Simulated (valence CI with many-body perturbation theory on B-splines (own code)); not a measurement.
# Energy levels of Cn107+

Level of theory: relativistic CI+MBPT: three valence electrons over a frozen Dirac-Fock core [He], radial functions for each j: 11 s, 11 p, 10 d, 8 f, 5 g, 2 h, with the one-electron correlation potential Σ1, the two-electron term Σ2, the three-electron term Σ3, Breit, model QED; selected CI, second order for the rest, scaled by the run's own slope (own B-spline code, finite nucleus).

The last digits are not significant, and no measured levels were compared; by estimate large intervals hold to a few tenths of a per cent, small ones and those within an open d or f shell to about a per cent. The start configuration was taken from a lighter ion of the sequence.

Levels 1 to 45 of 209, with energies above the lowest level, (2s^2 2p1/2) J=1/2. "Leading %" is the weight of the configuration and term that name the level; weights of strongly mixed levels are sums over their largest components and can fall short. In the jj column 3d3/2^4 stands for four electrons in 3d with j = 3/2. Lifetimes count E1, E2, E3, M1 and M2 decay at the calculated energies, and are blank where another channel may lead or the interval is too uncertain; long ones can be off by a factor of two.

```
No.  Configuration  Term    J  E (Ry)  Leading %  Lifetime   Second component      g              Leading jj
  1         2s2 2p   2P°  1/2     0.0        100                               0.523      2s^2 2p1/2 (100 %)
  2         2s 2p2    4P  1/2    37.1         46   21.7 ps     33 % 2s 2p2 2S  1.880      2s 2p1/2^2 (100 %)
  3         2s2 2p   2P°  3/2   841.2         99   63.4 fs                     1.246       2s^2 2p3/2 (99 %)
  4         2s 2p2    4P  3/2   864.2         89   63.1 fs      7 % 2s 2p2 2D  1.559  2s 2p1/2 2p3/2 (100 %)
  5         2s 2p2    2D  5/2   866.7         66   2.91 ps     34 % 2s 2p2 4P  1.228  2s 2p1/2 2p3/2 (100 %)
  6         2s 2p2    2D  3/2   878.0         60    808 as     40 % 2s 2p2 2P  0.919  2s 2p1/2 2p3/2 (100 %)
  7         2s 2p2    2P  1/2   878.5         67    781 as     33 % 2s 2p2 4P  1.274  2s 2p1/2 2p3/2 (100 %)
  8            2p3   2P°  3/2   915.2         50   1.08 fs       27 % 2p3 2D°  1.249    2p1/2^2 2p3/2 (99 %)
  9         2s 2p2    4P  5/2  1708.1         66   3.21 fs     34 % 2s 2p2 2D  1.367      2s 2p3/2^2 (100 %)
 10         2s 2p2    2S  1/2  1723.2         67   1.02 fs     22 % 2s 2p2 4P  1.856      2s 2p3/2^2 (100 %)
 11         2s 2p2    2P  3/2  1723.5         56    523 as     33 % 2s 2p2 2D  1.122      2s 2p3/2^2 (100 %)
 12            2p3   4S°  3/2  1748.6         56    530 as       44 % 2p3 2D°  1.391   2p1/2 2p3/2^2 (100 %)
 13            2p3   2D°  5/2  1749.4        100    540 as                     1.101   2p1/2 2p3/2^2 (100 %)
 14            2p3   2P°  1/2  1758.1        100    519 as                     0.523   2p1/2 2p3/2^2 (100 %)
 15         2s2 3s    2S  1/2  2280.7         98    373 as                     1.943          2s^2 3s (98 %)
 16         2s2 3p   2P°  1/2  2291.5         95   6.28 fs                     0.620       2s^2 3p1/2 (95 %)
 17       2s 2p 3s   4P°  1/2  2302.3         87    404 as  12 % 2s 2p 3s 2P°  2.336      2s 2p1/2 3s (99 %)
 18       2s 2p 3s   4P°  3/2  2304.5         56    372 as  44 % 2s 2p 3s 2P°  1.446     2s 2p1/2 3s (100 %)
 19       2s 2p 3s   2P°  1/2  2310.6         96    431 as                     0.544      2s 2p1/2 3s (98 %)
 20       2s 2p 3p    4D  1/2  2310.8         72    670 as   22 % 2s 2p 3p 2P  0.182  2s 2p1/2 3p1/2 (100 %)
 21       2s 2p 3p    4D  3/2  2312.7         38    252 as   36 % 2s 2p 3p 2D  1.001  2s 2p1/2 3p1/2 (100 %)
 22       2s 2p 3p    4P  1/2  2322.0         44    395 as   32 % 2s 2p 3p 2S  1.820   2s 2p1/2 3p1/2 (99 %)
 23         2p2 3s    4P  1/2  2345.6         44    443 as     32 % 2p2 3s 2S  1.946       2p1/2^2 3s (97 %)
 24         2p2 3p   2P°  1/2  2352.8         48    168 as    36 % 2p2 3p 4D°  0.607    2p1/2^2 3p1/2 (98 %)
 25         2s2 3p   2P°  3/2  2540.3         98   4.12 fs                     1.295       2s^2 3p3/2 (98 %)
 26         2s2 3d    2D  3/2  2546.8         98   87.2 as                     0.762       2s^2 3d3/2 (98 %)
 27       2s 2p 3p    4P  3/2  2561.7         33   1.81 fs   26 % 2s 2p 3p 4D  1.389  2s 2p1/2 3p3/2 (100 %)
 28       2s 2p 3p    2D  5/2  2564.0         43   5.00 fs   40 % 2s 2p 3p 4D  1.256  2s 2p1/2 3p3/2 (100 %)
 29       2s 2p 3p    2D  3/2  2565.0         43    881 as   26 % 2s 2p 3p 2P  1.173  2s 2p1/2 3p3/2 (100 %)
 30       2s 2p 3p    2P  1/2  2565.5         44    491 as   22 % 2s 2p 3p 2S  1.359  2s 2p1/2 3p3/2 (100 %)
 31       2s 2p 3d   4F°  3/2  2567.2         64    291 as  15 % 2s 2p 3d 2D°  0.589  2s 2p1/2 3d3/2 (100 %)
 32       2s 2p 3d   2F°  5/2  2569.6         40    569 as  35 % 2s 2p 3d 4F°  0.937  2s 2p1/2 3d3/2 (100 %)
 33       2s 2p 3d   2P°  3/2  2571.1         29   78.3 as  27 % 2s 2p 3d 2D°  1.052  2s 2p1/2 3d3/2 (100 %)
 34       2s 2p 3d   4D°  1/2  2571.6         51   71.2 as  44 % 2s 2p 3d 2P°  0.468  2s 2p1/2 3d3/2 (100 %)
 35         2s2 3d    2D  5/2  2598.0         98    114 as                     1.164       2s^2 3d5/2 (98 %)
 36            2p3   2P°  3/2  2599.0         50    353 as       28 % 2p3 2D°  1.243         2p3/2^3 (100 %)
 37         2p2 3p   2P°  3/2  2603.1         37    792 as    18 % 2p2 3p 4D°  1.293    2p1/2^2 3p3/2 (97 %)
 38         2p2 3d    2D  3/2  2608.1         44    517 as     31 % 2p2 3d 4F  0.760    2p1/2^2 3d3/2 (98 %)
 39       2s 2p 3d   4P°  5/2  2618.5         33    114 as  31 % 2s 2p 3d 4D°  1.281  2s 2p1/2 3d5/2 (100 %)
 40       2s 2p 3d   2F°  7/2  2620.9         44    115 as  34 % 2s 2p 3d 4F°  1.174  2s 2p1/2 3d5/2 (100 %)
 41       2s 2p 3d   2F°  5/2  2622.2         43    113 as  28 % 2s 2p 3d 2D°  1.049  2s 2p1/2 3d5/2 (100 %)
 42       2s 2p 3d   2P°  3/2  2622.7         40    112 as  29 % 2s 2p 3d 2D°  1.149   2s 2p1/2 3d5/2 (99 %)
 43         2p2 3d    2D  5/2  2659.6         38    113 as     17 % 2p2 3d 4D  1.165    2p1/2^2 3d5/2 (98 %)
 44         2s2 4s    2S  1/2  3041.3         98    579 as                     1.971          2s^2 4s (98 %)
 45         2s2 4p   2P°  1/2  3045.3         98   1.01 fs                     0.635       2s^2 4p1/2 (98 %)
```

The ionisation energy to 2s2 1S_0 of the next ion comes out as 53328 eV. All 209 levels together are meant to be complete up to 3591.4 Ry.

Run time: the run behind this took 1.7 min of wall time on one thread of Arm Neoverse V1. The host was shared with other jobs.
